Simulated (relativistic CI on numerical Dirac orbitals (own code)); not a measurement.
## Cn LXIII: q coefficients and field-shift factors

Calculated at this level of theory: Dirac-Coulomb-Breit CI, KLI orbitals optimised for each configuration, derivatives by finite differences, unscaled Slater integrals, QED left out (own radial code, finite nucleus).

CI space (outside the closed core [Ar] 3d10 4p6 4d10): 4s²4f⁴, 4s²4f³5s, 4s²4f²5s², 4s²4f³5p, 4s4f⁵, 4f⁴5s². Levels of other configurations are missing.

With x = (α/α₀)² − 1 an excitation energy changes as ω = ω₀ + qx; K = 2q/ω₀ is the relative enhancement. Terms are leading LS components, so labels can repeat. The field-shift factor is F = δν/δ⟨r²⟩ for the transition from the lowest level.

Lowest level 4s²4f⁴ ³H4.

| Level | ω₀ (cm⁻¹) | q (cm⁻¹) | K | F (GHz/fm²) |
| --- | --- | --- | --- | --- |
| 4s²4f⁴ ³F2 | 63851 | -2044 | -0.064 | 3.48 |
| 4s²4f⁴ ³P0 | 205412 | 7144 | 0.0696 | 16.7 |
| 4s²4f⁴ ⁵I5 | 310176 | 326800 | 2.11 | 122 |
| 4s²4f⁴ ⁵I4 | 345113 | 320800 | 1.86 | 123 |
| 4s²4f⁴ ⁵F1 | 362647 | 326700 | 1.8 | 125 |
| 4s²4f⁴ ³K6 | 367164 | 326200 | 1.78 | 127 |
| 4s²4f⁴ ³L7 | 373354 | 317100 | 1.7 | 125 |
| 4s²4f⁴ ³M8 | 376944 | 310600 | 1.65 | 124 |
| 4s²4f⁴ ³G3 | 379080 | 322900 | 1.7 | 126 |
| 4s²4f⁴ ⁵G2 | 384695 | 324000 | 1.68 | 126 |
| 4s²4f⁴ ⁵G3 | 394061 | 326200 | 1.66 | 128 |
| 4s²4f⁴ ³P2 | 410564 | 329600 | 1.61 | 130 |
| 4s²4f⁴ ³I5 | 432650 | 323800 | 1.5 | 131 |
| 4s²4f⁴ ³F4 | 471094 | 323200 | 1.37 | 133 |
| 4s²4f⁴ ⁵D1 | 504070 | 333700 | 1.32 | 138 |
| 4s²4f⁴ ³H6 | 533305 | 326700 | 1.23 | 139 |
| 4s²4f⁴ ³G4 | 535652 | 344900 | 1.29 | 144 |
| 4s²4f⁴ ³H5 | 572754 | 351000 | 1.23 | 149 |
| 4s²4f⁴ ³F3 | 573371 | 343800 | 1.2 | 146 |
| 4s²4f⁴ ⁵D2 | 576031 | 349100 | 1.21 | 148 |
| 4s²4f⁴ ⁵I6 | 652902 | 645300 | 1.98 | 244 |
| 4s²4f⁴ ⁵I7 | 685581 | 648700 | 1.89 | 248 |
| 4s²4f⁴ ³M8 | 697770 | 642700 | 1.84 | 248 |

At this charge energies of transitions that change n are usually good to better than 1 %, and those within a shell (Δn = 0) to a few per cent.
